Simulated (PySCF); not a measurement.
# Finite-field polarisability of S- (sulfur, charge -1)

[Ne] 3s2 3p5, 2P determinant. All numbers are calculated (PySCF 2.14, the non-relativistic Hamiltonian (point nucleus), in aug-cc-pV(T+d)Z with one added diffuse shell each of s, p, d, f type (7s6p5d3f, 71 functions)). Frozen: [Ne]. Energy changes in a uniform field (μhartree):

```tsv
axis	F (au)	HF	MP2	CCSD	CCSD(T)
x	0.0023	-104.288	-120.757	-117.665	-123.382
x	0.0046	-417.691	-484.001	-471.674	-494.791
y	0.0019	-101.941	-123.011	-117.118	-125.096
y	0.0038	-409.519	-495.163	-471.118	-503.714
```

By symmetry the remaining axis equals y.

Question: Derive α along x at CCSD(T) from the two fields.

Answer: With ΔE = −αF²/2 − γF⁴/24, α = −(16 ΔE(F) − ΔE(2F))/(6F²) = 46.61 bohr³.

Question: And the mean polarisability at each level?

Answer: The components xx, yy, zz at CCSD(T) are 46.61, 69.15, 69.15, the third axis being equal by symmetry to one of the two computed. Means: HF 50.73, MP2 60.55, CCSD 57.99, CCSD(T) 61.64 bohr³.
